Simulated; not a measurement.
Candidate structures and what became of them. C2H5ClSi2, drawn as [SiH3][SiH2]C#CCl. Multiplicity 1 throughout.

Start A:

```xyz
10

Si    -1.5879    -0.5863     0.5497
Si     0.6369    -0.6581     0.3777
C      1.2043     0.7483    -0.6194
C      1.5792     1.6826    -1.2816
Cl     2.1160     3.0223    -2.2311
H     -2.0956     0.5832    -0.1827
H     -2.1607    -1.8123    -0.0255
H     -1.9660    -0.4831     1.9668
H      1.0384    -1.9143    -0.2724
H      1.2353    -0.5822     1.7185
```
Charge 0, spin multiplicity 1.

Method: PBE0/def2-TZVP, restricted as run.

```
                                    start                                                                                                first stationary point  final structure  point group; torsions H6-Si1-Si2-C3 (°)  ΔE (kcal/mol)
-  --------------------------------------  --------------------------------------------------------------------------------------------------------------------  ---------------  ---------------------------------------  -------------
A     torsions set: H6-Si1-Si2-C3 = 0 deg  first-order saddle (Cs; mode on H; against the end: another conformation, C–Si–Si–H torsions 0/120° against 60/180°)       same bonds                                  Cs; -60            0.0
B  torsions set: H6-Si1-Si2-C3 = -120 deg  first-order saddle (Cs; mode on H; against the end: another conformation, C–Si–Si–H torsions 0/120° against 60/180°)       same bonds                                  Cs; -60            0.0
C    torsions set: H6-Si1-Si2-C3 = 60 deg                                                                                                               minimum       same bonds                                   Cs; 60            0.0
D   torsions set: H6-Si1-Si2-C3 = 120 deg  first-order saddle (Cs; mode on H; against the end: another conformation, C–Si–Si–H torsions 0/120° against 60/180°)       same bonds                                  Cs; 180            0.0
E   torsions set: H6-Si1-Si2-C3 = -60 deg                                                                                                               minimum       same bonds                                  Cs; -60            0.0
F     force-field geometry of the drawing                                                                                                               minimum       same bonds                                  Cs; -60            0.0
```

A symmetric start tends to keep its symmetry and may stop on a saddle point; such points were followed down their imaginary modes. ΔE is the electronic energy of the final structure above the lowest one found. Bonds are judged by distance (1.2 times the sum of covalent radii, 1.32 for bridging hydrogen, 1.5 where pieces are held stiffly; atoms across a flat four-ring of two O, N, S or halogen bridges, and doubly bridged s-block atoms, are not joined). An optimiser finds the nearest stationary point, so a lower structure may exist.
